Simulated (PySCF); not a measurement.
## 29Si chemical shifts

Computational details: PBE0/pcSseg-1 with gauge-including orbitals, structure optimised with GFN2-xTB, in PySCF (no solvent model, relativity neglected, one computed conformer, averaged over atoms made equivalent by symmetry, fast rotation or ring inversion).

Shieldings were converted by a linear fit to measured shifts: 29Si: δ = 279.94 − 0.822σ (rms 8.9 ppm, 72 shifts, 25.8 ppm with the 6 outliers that the fit left out vs TMS, solution or neat liquid). A few per cent of atoms miss by over 2 rms, more outside the fitted compound classes.

(1) Give the 29Si shifts of `CS[Si@H]1[SiH2][Si@@H](C)[SiH2]1`, `CS[Si@@H]1C[SiH2][SiH2][SiH2]1`, `C=CC([SiH3])([SiH3])CCF`, `CS[Si@@H]1[SiH2]C[SiH2][SiH2]1`, `C=C[Si@@H]([SiH3])S[SiH2][SiH3]`.

(2) Order these by 29Si shift, lowest first.
A. C=C[Si]1(S)CC1
B. O=C1C=CC(=O)C1[SiH3]
C. Cl[SiH2]n1ccnc1

Answers

(1) 
```json
{"compound": "[CH3:1][S:2][Si@H:3]1[SiH2:4][Si@@H:5]([CH3:6])[SiH2:7]1", "environment": "Si3: silicon bonded to S, 2 Si, H, in a 4-membered ring", "δ (ppm)": "-17.6"}
{"compound": "[CH3:1][S:2][Si@H:3]1[SiH2:4][Si@@H:5]([CH3:6])[SiH2:7]1", "environment": "Si5: silicon bonded to C, 2 Si, H, in a 4-membered ring", "δ (ppm)": "-55.7"}
{"compound": "[CH3:1][S:2][Si@H:3]1[SiH2:4][Si@@H:5]([CH3:6])[SiH2:7]1", "environment": "Si4/7: silicon bonded to 2 Si, 2 H, in a 4-membered ring (×2)", "δ (ppm)": "-75.8"}
{"compound": "[CH3:1][S:2][Si@@H:3]1[CH2:4][SiH2:5][SiH2:6][SiH2:7]1", "environment": "Si3: silicon bonded to C, S, Si, H, in a 5-membered ring", "δ (ppm)": "-6.7"}
{"compound": "[CH3:1][S:2][Si@@H:3]1[CH2:4][SiH2:5][SiH2:6][SiH2:7]1", "environment": "Si5: silicon bonded to C, Si, 2 H, in a 5-membered ring", "δ (ppm)": "-62.4"}
{"compound": "[CH3:1][S:2][Si@@H:3]1[CH2:4][SiH2:5][SiH2:6][SiH2:7]1", "environment": "Si7: silicon bonded to 2 Si, 2 H, in a 5-membered ring", "δ (ppm)": "-107.1"}
{"compound": "[CH3:1][S:2][Si@@H:3]1[CH2:4][SiH2:5][SiH2:6][SiH2:7]1", "environment": "Si6: silicon bonded to 2 Si, 2 H, in a 5-membered ring", "δ (ppm)": "-108.7"}
{"compound": "C=CC([SiH3])([SiH3])CCF", "environment": "silicon bonded to C, 3 H (×2)", "δ (ppm)": "-52.8"}
{"compound": "[CH3:1][S:2][Si@@H:3]1[SiH2:4][CH2:5][SiH2:6][SiH2:7]1", "environment": "Si3: silicon bonded to S, 2 Si, H, in a 5-membered ring", "δ (ppm)": "-38.9"}
{"compound": "[CH3:1][S:2][Si@@H:3]1[SiH2:4][CH2:5][SiH2:6][SiH2:7]1", "environment": "Si6: silicon bonded to C, Si, 2 H, in a 5-membered ring", "δ (ppm)": "-64.8"}
{"compound": "[CH3:1][S:2][Si@@H:3]1[SiH2:4][CH2:5][SiH2:6][SiH2:7]1", "environment": "Si4: silicon bonded to C, Si, 2 H, in a 5-membered ring", "δ (ppm)": "-72.7"}
{"compound": "[CH3:1][S:2][Si@@H:3]1[SiH2:4][CH2:5][SiH2:6][SiH2:7]1", "environment": "Si7: silicon bonded to 2 Si, 2 H, in a 5-membered ring", "δ (ppm)": "-115.4"}
{"compound": "[CH2:1]=[CH:2][Si@@H:3]([SiH3:4])[S:5][SiH2:6][SiH3:7]", "environment": "Si3: silicon bonded to C, S, Si, H", "δ (ppm)": "-31.9"}
{"compound": "[CH2:1]=[CH:2][Si@@H:3]([SiH3:4])[S:5][SiH2:6][SiH3:7]", "environment": "Si6: silicon bonded to S, Si, 2 H", "δ (ppm)": "-54.0"}
{"compound": "[CH2:1]=[CH:2][Si@@H:3]([SiH3:4])[S:5][SiH2:6][SiH3:7]", "environment": "Si4: silicon bonded to Si, 3 H", "δ (ppm)": "-99.0"}
{"compound": "[CH2:1]=[CH:2][Si@@H:3]([SiH3:4])[S:5][SiH2:6][SiH3:7]", "environment": "Si7: silicon bonded to Si, 3 H", "δ (ppm)": "-106.5"}
```

(2) A (-66.0 ppm, silicon bonded to 3 C, S, in a 3-membered ring), B (-53.2 ppm, silicon bonded to C, 3 H), C (-25.9 ppm, silicon bonded to Cl, N, 2 H).

Timing: 8 timed runs behind this (PBE0/pcSseg-1 NMR shielding; inputs of 12 to 21 atoms) took 14 to 97 s of wall time each (median 62 s), on one thread of various Arm Neoverse and Intel Xeon processors. The hosts were shared with other jobs, which can slow a run.
